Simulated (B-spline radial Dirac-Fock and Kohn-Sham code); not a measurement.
Relativistic shifts of the levels of Cm³³⁺

System: Cm³³⁺, 1s2 2s2 2p6 3s2 3p6 3d10 4s2 4p6 4d10 4f14 5s2 5p1.

Both columns are ΔSCF binding energies of the configuration average from a radial atomic solver: non-relativistic Hartree-Fock with a point nucleus, and Dirac-Fock with a finite nucleus and the Coulomb interaction alone, averaged over the two j levels with weights 2j+1.

```tsv
shell	Hartree-Fock (eV)	Dirac-Fock (eV)	shift (eV)	shift (%)
1s	111400.7	130143.8	+18743.18	+16.83
2s	20465.7	25695.9	+5230.21	+25.56
2p	19836.9	21658.9	+1822.04	+9.19
3s	6015.7	7386.2	+1370.44	+22.78
3p	5706.4	6243.8	+537.39	+9.42
3d	5137.3	5122.2	-15.19	-0.30
4s	2276.4	2672.6	+396.18	+17.40
4p	2128.7	2284.5	+155.82	+7.32
4d	1857.7	1859.4	+1.63	+0.09
4f	1483.2	1449.8	-33.37	-2.25
5s	1121.9	1253.7	+131.77	+11.75
5p	1063.8	1116.7	+52.82	+4.97
```

Relativity binds 1s, 2s, 2p, 3s, 3p, 4s, 4p, 4d, 5s, 5p more strongly, among those listed most of all 2s in relative terms, and 3d, 4f more weakly, because the contracted s and p shells screen the nucleus better.

Values without a named source are computed, but for edge energies of neutral atoms, which are taken from tables.
